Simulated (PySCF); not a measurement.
A mixed set of molecules.

All values: PBE0/def2-SVPD (PySCF) at GFN2-xTB geometries, gas phase, one conformer each. Core orbitals are frozen in the response; Δα² is half the sum of the squared differences of the principal polarisabilities.

**Question.** Rank by HOMO–LUMO gap, lowest first.
A. `FC[SiH2]C=C=S`
B. `F[Si@H]1C=CSC1`
C. `Clc1nccs1`
D. `F[C@@H]1[SiH2]C=CS1`

**Answer.** A (4.60 eV), B (5.67 eV), D (5.87 eV), C (6.07 eV).

**Question.** Rank by mean static polarisability, highest first.
A. `n1c(Cl)scc1`
B. `C1=CSC[Si@H]1F`
C. `F[C@@H]1[SiH2]C=CS1`
D. `FC[SiH2]C=C=S`

**Answer.** D (13.32 Å³), C (11.78 Å³), B (11.32 Å³), A (10.56 Å³).

All values together:

```csv
SMILES,formula,μ (D),HOMO (eV),LUMO (eV),α (Å³),Δα (Å³),electrons,α per electron (Å³)
Clc1nccs1,C3H2ClNS,2.28,-7.31,-1.24,10.56,6.03,60,0.176
F[Si@H]1C=CSC1,C3H5FSSi,1.26,-6.54,-0.87,11.32,4.70,62,0.183
F[C@@H]1[SiH2]C=CS1,C3H5FSSi,2.10,-6.67,-0.80,11.78,4.44,62,0.190
FC[SiH2]C=C=S,C3H5FSSi,1.57,-6.78,-2.17,13.32,10.38,62,0.215
```

Conformers: `[F:1][C@@H:2]1[SiH2:3][CH:4]=[CH:5][S:6]1` with F1–C2–Si3–C4 -109°, C2–Si3–C4–C5 -6°, C4–C5–S6–C2 7°, F1–C2–S6–C5 110°; `[F:1][CH2:2][SiH2:3][CH:4]=[C:5]=[S:6]` with F1–C2–Si3–C4 55°, C2–Si3–C4–C5 158°.

Timing: 4 timed runs behind this (TDDFT PBE0/def2-SVPD; inputs of 8 to 11 atoms) took 9.2 to 41 s of wall time each, on one thread of Arm Neoverse N1 or Arm Neoverse V2. The hosts were shared, so the times are rough.
